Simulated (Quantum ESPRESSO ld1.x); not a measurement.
The numbers below are computed, except where a source is named.
The radon ion Rn+, configuration [Hg] 6p5. Level of theory: Dirac Kohn-Sham, Slater X-alpha with alpha = 1, spin-unpolarised, spherical densities, point nucleus; open shells are shared between the two j in proportion to 2j + 1 (ld1.x of Quantum ESPRESSO 7.5).

Unscreened Slater integrals over Kohn-Sham orbitals (eV). Large and small components are both included.

\begin{tabular}{lr}
integral & value \\ \hline
F0(6p3/2,6p3/2) & 10.645 \\
F2(6p3/2,6p3/2) & 5.8067 \\
F0(6p3/2,6p1/2) & 11.230 \\
G2(6p3/2,6p1/2) & 5.8799 \\
F0(6p3/2,6s1/2) & 11.827 \\
G1(6p3/2,6s1/2) & 7.0250 \\
F0(6p3/2,5d5/2) & 13.104 \\
F2(6p3/2,5d5/2) & 4.1215 \\
G1(6p3/2,5d5/2) & 1.2934 \\
G3(6p3/2,5d5/2) & 1.1927 \\
F0(6p3/2,5d3/2) & 13.156 \\
F2(6p3/2,5d3/2) & 3.9966 \\
G1(6p3/2,5d3/2) & 1.1585 \\
G3(6p3/2,5d3/2) & 1.0979 \\
F0(6p1/2,6p1/2) & 11.967 \\
F0(6p1/2,6s1/2) & 12.745 \\
G1(6p1/2,6s1/2) & 8.6290 \\
F0(6p1/2,5d5/2) & 14.501 \\
G3(6p1/2,5d5/2) & 1.8258 \\
F0(6p1/2,5d3/2) & 14.570 \\
G1(6p1/2,5d3/2) & 1.9260 \\
F0(6s1/2,6s1/2) & 13.747 \\
F0(6s1/2,5d5/2) & 16.219 \\
G2(6s1/2,5d5/2) & 3.1106 \\
F0(6s1/2,5d3/2) & 16.316 \\
G2(6s1/2,5d3/2) & 2.8256 \\
F0(5d5/2,5d5/2) & 23.080 \\
F2(5d5/2,5d5/2) & 12.195 \\
F4(5d5/2,5d5/2) & 8.2406 \\
F0(5d5/2,5d3/2) & 23.434 \\
F2(5d5/2,5d3/2) & 12.370 \\
G2(5d5/2,5d3/2) & 12.343 \\
G4(5d5/2,5d3/2) & 8.3450 \\
F0(5d3/2,5d3/2) & 23.810 \\
F2(5d3/2,5d3/2) & 12.579 \\
\end{tabular}

The calculation behind this needed 1 s of wall time on one thread (processor not recorded).
